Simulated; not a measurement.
All-electron atom: the radon ion Rn+ in [Hg] 6p5.

Method: scalar-relativistic Kohn-Sham, LDA (Slater exchange, Perdew-Wang correlation), spin-polarised, spherical densities, finite nucleus; open shells are filled with parallel spins first (spin-orbit coupling, left out, can overturn this in heavy ions); Fermi nuclear charge, rms radius 5.6915 fm; computed with a radial shooting solver on a logarithmic mesh with Libxc functionals.

Energy parts (eV):
| part | energy |
|---|---|
| total | -640413.28 |
| kinetic | 733605.64 |
| electron-nucleus | -1605704.91 |
| Hartree | 242761.29 |
| exchange-correlation | -11075.30 |

Orbitals (lengths in bohr, moments of r in powers of bohr; r(90%) holds 90 % of the orbital's charge):
[
 {"orbital": "1s up", "occ.": "1", "eigenvalue (eV)": "-98486.27", "<1/r>": "109.1", "<r>": "0.01505", "r(90%)": "0.0277", "<r^2>": "0.0003157"},
 {"orbital": "1s down", "occ.": "1", "eigenvalue (eV)": "-98486.24", "<1/r>": "109.1", "<r>": "0.01505", "r(90%)": "0.0277", "<r^2>": "0.0003157"},
 {"orbital": "2s up", "occ.": "1", "eigenvalue (eV)": "-17945.26", "<1/r>": "25.68", "<r>": "0.06330", "r(90%)": "0.0986", "<r^2>": "0.004758"},
 {"orbital": "2s down", "occ.": "1", "eigenvalue (eV)": "-17945.25", "<1/r>": "25.68", "<r>": "0.06330", "r(90%)": "0.0986", "<r^2>": "0.004758"},
 {"orbital": "2p up", "occ.": "3", "eigenvalue (eV)": "-15231.79", "<1/r>": "22.17", "<r>": "0.05801", "r(90%)": "0.0948", "<r^2>": "0.004121"},
 {"orbital": "2p down", "occ.": "3", "eigenvalue (eV)": "-15231.77", "<1/r>": "22.17", "<r>": "0.05801", "r(90%)": "0.0948", "<r^2>": "0.004121"},
 {"orbital": "3s up", "occ.": "1", "eigenvalue (eV)": "-4408.095", "<1/r>": "9.507", "<r>": "0.1633", "r(90%)": "0.240", "<r^2>": "0.03052"},
 {"orbital": "3s down", "occ.": "1", "eigenvalue (eV)": "-4408.080", "<1/r>": "9.507", "<r>": "0.1633", "r(90%)": "0.240", "<r^2>": "0.03052"},
 {"orbital": "3p up", "occ.": "3", "eigenvalue (eV)": "-3640.463", "<1/r>": "8.502", "<r>": "0.1660", "r(90%)": "0.248", "<r^2>": "0.03199"},
 {"orbital": "3p down", "occ.": "3", "eigenvalue (eV)": "-3640.446", "<1/r>": "8.502", "<r>": "0.1660", "r(90%)": "0.248", "<r^2>": "0.03199"},
 {"orbital": "3d up", "occ.": "5", "eigenvalue (eV)": "-2901.801", "<1/r>": "7.948", "<r>": "0.1506", "r(90%)": "0.233", "<r^2>": "0.02653"},
 {"orbital": "3d down", "occ.": "5", "eigenvalue (eV)": "-2901.785", "<1/r>": "7.948", "<r>": "0.1506", "r(90%)": "0.233", "<r^2>": "0.02653"},
 {"orbital": "4s up", "occ.": "1", "eigenvalue (eV)": "-1057.192", "<1/r>": "4.122", "<r>": "0.3570", "r(90%)": "0.511", "<r^2>": "0.1438"},
 {"orbital": "4s down", "occ.": "1", "eigenvalue (eV)": "-1057.168", "<1/r>": "4.122", "<r>": "0.3570", "r(90%)": "0.511", "<r^2>": "0.1437"},
 {"orbital": "4p up", "occ.": "3", "eigenvalue (eV)": "-805.6705", "<1/r>": "3.678", "<r>": "0.3819", "r(90%)": "0.552", "<r^2>": "0.1657"},
 {"orbital": "4p down", "occ.": "3", "eigenvalue (eV)": "-805.6444", "<1/r>": "3.678", "<r>": "0.3819", "r(90%)": "0.552", "<r^2>": "0.1657"},
 {"orbital": "4d up", "occ.": "5", "eigenvalue (eV)": "-528.6671", "<1/r>": "3.317", "<r>": "0.3990", "r(90%)": "0.592", "<r^2>": "0.1834"},
 {"orbital": "4d down", "occ.": "5", "eigenvalue (eV)": "-528.6386", "<1/r>": "3.317", "<r>": "0.3990", "r(90%)": "0.592", "<r^2>": "0.1834"},
 {"orbital": "4f up", "occ.": "7", "eigenvalue (eV)": "-226.5288", "<1/r>": "2.951", "<r>": "0.4072", "r(90%)": "0.639", "<r^2>": "0.1963"},
 {"orbital": "4f down", "occ.": "7", "eigenvalue (eV)": "-226.4983", "<1/r>": "2.951", "<r>": "0.4072", "r(90%)": "0.639", "<r^2>": "0.1963"},
 {"orbital": "5s up", "occ.": "1", "eigenvalue (eV)": "-211.0810", "<1/r>": "1.795", "<r>": "0.7684", "r(90%)": "1.09", "<r^2>": "0.6606"},
 {"orbital": "5s down", "occ.": "1", "eigenvalue (eV)": "-211.0163", "<1/r>": "1.795", "<r>": "0.7683", "r(90%)": "1.09", "<r^2>": "0.6605"},
 {"orbital": "5p up", "occ.": "3", "eigenvalue (eV)": "-137.3229", "<1/r>": "1.546", "<r>": "0.8704", "r(90%)": "1.25", "<r^2>": "0.8520"},
 {"orbital": "5p down", "occ.": "3", "eigenvalue (eV)": "-137.2495", "<1/r>": "1.547", "<r>": "0.8701", "r(90%)": "1.25", "<r^2>": "0.8514"},
 {"orbital": "5d up", "occ.": "5", "eigenvalue (eV)": "-55.8432", "<1/r>": "1.222", "<r>": "1.077", "r(90%)": "1.59", "<r^2>": "1.327"},
 {"orbital": "5d down", "occ.": "5", "eigenvalue (eV)": "-55.7024", "<1/r>": "1.224", "<r>": "1.075", "r(90%)": "1.59", "<r^2>": "1.322"},
 {"orbital": "6s up", "occ.": "1", "eigenvalue (eV)": "-31.2923", "<1/r>": "0.7065", "<r>": "1.834", "r(90%)": "2.64", "<r^2>": "3.772"},
 {"orbital": "6s down", "occ.": "1", "eigenvalue (eV)": "-30.7937", "<1/r>": "0.7083", "<r>": "1.831", "r(90%)": "2.63", "<r^2>": "3.764"},
 {"orbital": "6p up", "occ.": "3", "eigenvalue (eV)": "-16.4069", "<1/r>": "0.5442", "<r>": "2.340", "r(90%)": "3.42", "<r^2>": "6.195"},
 {"orbital": "6p down", "occ.": "2", "eigenvalue (eV)": "-15.8727", "<1/r>": "0.5428", "<r>": "2.349", "r(90%)": "3.45", "<r^2>": "6.254"}
]

The highest occupied level is 6p down at -15.873 eV. Spin moment in Bohr magnetons: 1. The spin density at the nucleus is -5.082 e/bohr^3 (1s -0.491, 2s 0.136, 3s 0.107, 4s -0.022, 5s -0.081, 6s -4.729). Summed over all electrons, <r^2> = 64.72 bohr^2, which gives a Langevin (diamagnetic) susceptibility term of -51.3 x 10^-6 cm^3/mol.

Timing: the calculation behind this took 0.41 s (wall time) on one thread (processor not recorded).
